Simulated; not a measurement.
Results of a calculation; reference values are marked as such.
Ho2+, 65 electrons, occupied as [Xe] 4f11.

Code: a radial shooting solver on a logarithmic mesh with Libxc functionals. Model: scalar-relativistic Kohn-Sham, LDA (Slater exchange, Perdew-Wang correlation), spin-unpolarised, spherical densities, finite nucleus; Fermi nuclear charge, rms radius 5.2022 fm.

Energy parts (eV):
| part | energy |
|---|---|
| total | -343037.81 |
| kinetic | 370827.21 |
| electron-nucleus | -839895.11 |
| Hartree | 133155.12 |
| exchange-correlation | -7125.02 |

Orbitals (lengths in bohr, moments of r in powers of bohr):
orbital,occ.,eigenvalue (eV),<r^4>,<1/r>
1s,2,-55451.38,9.278e-07,75.97
2s,2,-9288.510,0.0001450,17.67
2p,6,-8235.278,0.0001096,16.38
3s,2,-2084.951,0.005518,6.508
3p,6,-1762.973,0.005808,6.094
3d,10,-1353.187,0.004570,5.781
4s,2,-422.6019,0.1350,2.750
4p,6,-316.5674,0.1785,2.519
4d,10,-173.2183,0.2807,2.222
5s,2,-64.9192,5.018,1.040
5p,6,-40.3235,10.54,0.8640
4f,11,-17.5932,3.016,1.605
6s,0,-14.6991,216.8,0.3846
5d,0,-13.7010,83.61,0.5281
6p,0,-10.0655,536.1,0.3087
5f,0,-3.8038,6248,0.1615

The highest occupied level is 4f at -17.593 eV. Summed over all electrons, <r^2> = 37.69 bohr^2, which gives a Langevin (diamagnetic) susceptibility term of -29.9 x 10^-6 cm^3/mol. The density falls to 0.001 e/bohr^3 at r = 3.37 bohr. The electron density at the nucleus is 8.438e+05 e/bohr^3 (large components only).

Time and hardware: the calculation behind this took 0.12 s on one thread (processor not recorded).
